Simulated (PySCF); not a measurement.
**A single-point calculation**

Ac(OH)3 (singlet). PySCF 2.14.0, RKS PBE0, Ac Stuttgart RSC 1997 with ECP60, O def2-SVP, H def2-SVP; non-relativistic Hamiltonian with scalar-relativistic core potentials where named; density fitting; no spin-orbit coupling. Purpose: singlet excitations, Tamm-Dancoff PBE0.

```python
mol = gto.M(atom='''
Ac    -0.00000    -0.00000    -0.61878
O      2.12888    -0.00001     0.04538
H      2.98324    -0.00001     0.50200
O     -1.06443     1.84366     0.04538
H     -1.49162     2.58357     0.50200
O     -1.06444    -1.84366     0.04538
H     -1.49163    -2.58356     0.50200''',
    basis={'Ac': 'Stuttgart RSC 1997', 'O': 'def2-SVP', 'H': 'def2-SVP'},
    ecp={'Ac': 'Stuttgart RSC 1997'},
    charge=0, spin=0)
mf = dft.RKS(mol, xc='PBE0')
mf.grids.atom_grid = (50, 194)  # f atoms: unpruned, at least (60, 302)
mf = mf.density_fit()  # fitting sets: Ac AutoAux, O def2-universal-JKFIT, H def2-universal-JKFIT
mf.conv_tol = 1e-08; mf.max_cycle = 55
mf.kernel(dm0)  # dm0: converged density of the relaxed state
td = mf.TDA(); td.nstates = 8; td.kernel()
```

Run from Python with OMP_NUM_THREADS=4; the lines above give its settings. Where DIIS fails, smearing, a level shift and second-order steps follow.
It took 92 s on 4 threads of Arm Neoverse V2, with other jobs on the host, from an already converged density.

Where do the frontier levels lie, over both spins?

HOMO -7.51 eV, LUMO -1.29 eV. 

What are the Mulliken charges and spins?


```json
{"atom": "Ac1", "charge (e)": "1.033", "spin (e)": "0.000"}
{"atom": "O2", "charge (e)": "-0.532", "spin (e)": "0.000"}
{"atom": "H3", "charge (e)": "0.187", "spin (e)": "0.000"}
{"atom": "O4", "charge (e)": "-0.532", "spin (e)": "0.000"}
{"atom": "H5", "charge (e)": "0.187", "spin (e)": "0.000"}
{"atom": "O6", "charge (e)": "-0.532", "spin (e)": "0.000"}
{"atom": "H7", "charge (e)": "0.187", "spin (e)": "0.000"}
```

Which singlet excitations follow (Tamm-Dancoff, 8 states)?


```json
{"state": "1", "eV": "5.11", "oscillator strength": "0.0111"}
{"state": "2", "eV": "5.18", "oscillator strength": "0.0000"}
{"state": "3", "eV": "5.21", "oscillator strength": "0.0169"}
{"state": "4", "eV": "5.21", "oscillator strength": "0.0168"}
{"state": "5", "eV": "5.51", "oscillator strength": "0.0111"}
{"state": "6", "eV": "5.51", "oscillator strength": "0.0111"}
{"state": "7", "eV": "6.70", "oscillator strength": "0.0000"}
{"state": "8", "eV": "6.71", "oscillator strength": "0.0613"}
```
Functionals without range separation put charge-transfer states too low; the basis has no diffuse functions.

The geometry was relaxed with PBE (Ac Stuttgart RSC 1997 with ECP60, O def2-SVP, H def2-SVP).
